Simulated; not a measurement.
`CO[SiH2][GeH3]` + H–F → `[F][GeH3]` + `CO[SiH3]` at 400 K and 1 bar (cleavage of the Ge–Si bond).

Calculated with an electronic-structure code (gas phase, PBE0-D4/def2-TZVP geometries, no zero-point term in ΔE). CCSD(T)/CBS is the MP2 limit (def2-TZVPP, def2-QZVPP) plus CCSD(T) − MP2 in def2-TZVPP, frozen cores. This one scheme is used for every species. For Ge outer-core shells are correlated without core-valence functions, which leaves a few kJ/mol of doubt a bond. Scalar relativity is left out up to krypton. One conformer a species, not always the lowest.

| species | CCSD(T)/CBS energy (Eh) | H − E (kJ/mol) | S (J/(mol·K)) |
| --- | --- | --- | --- |
| `CO[SiH2][GeH3]` | -2483.24690 | 253.9 | 414.1 |
| H–F | -100.39570 | 36.5 | 182.2 |
| `[F][GeH3]` | -2177.72589 | 83.9 | 268.6 |
| `CO[SiH3]` | -405.93001 | 201.0 | 323.1 |

H − E and S are ideal-gas, rigid-rotor, harmonic terms from PBE0-D4/def2-TZVP, for one conformer and one mirror image of each species. 1 Eh = 2625.50 kJ/mol, R = 8.31446 J/(mol·K).

Q: By hand: ΔE, ΔH, ΔS and ΔG.

A: ΔE = (-2177.72589) + (-405.93001) − (-2483.24690) − (-100.39570) = -0.01330 Eh = -34.9 kJ/mol. Δ(H − E) = 83.9 + 201.0 − 253.9 − 36.5 = -5.5, so ΔH = -40.4 kJ/mol. ΔS = 268.6 + 323.1 − 414.1 − 182.2 = -4.6 J/(mol·K). ΔG = -40.4 − 400 × (-4.6)/1000 = -38.6 kJ/mol.

Q: By hand: the equilibrium constant, and the temperature at which ΔG would vanish if ΔH and ΔS stayed fixed.

A: log₁₀ K = −ΔG/(RT ln 10) = 5.0. ΔG = 0 at ΔH/ΔS = 8783 K, far beyond where these terms or the molecules hold.

The number of gas molecules stays the same, so ΔS is small and ΔH decides. A doubt of 5 kJ/mol in ΔE shifts log₁₀ K by 0.7 here. Other conformers and mirror images would add mixing entropy, several J/(mol·K) or more a flexible species. Modes under 60 cm⁻¹, often nearly free rotors, make the harmonic entropy too high. These are equilibria of isolated gas molecules and say nothing of rates. Largest T1 diagnostic: 0.012 (customary marks: 0.02 for closed shells, 0.045 for open ones).

Wall-clock times of runs on species here (2 to 12 atoms): CCSD(T)/def2-QZVPP single point, 0.75 s on 2 threads; PBE0-D4/def2-TZVPP single point (4 runs), 0.15 to 3.7 s each on 2 to 4 threads; PBE0-D4/def2-TZVP relaxation (4 runs), 0.76 to 44 s each on 2 to 4 threads; MP2/def2-QZVPP single point (3 runs), 8.5 to 29 s each on 2 to 4 threads; CCSD(T)/def2-TZVPP single point (4 runs), 0.25 s to 3.8 min each on 2 to 4 threads; PBE0-D4/def2-TZVP vibrational analysis (4 runs), 1.2 s to 2.8 min each on 2 to 4 threads. The processor was Arm Neoverse V1 (where recorded). Some hosts were shared, so the times are rough. The program was a development build.
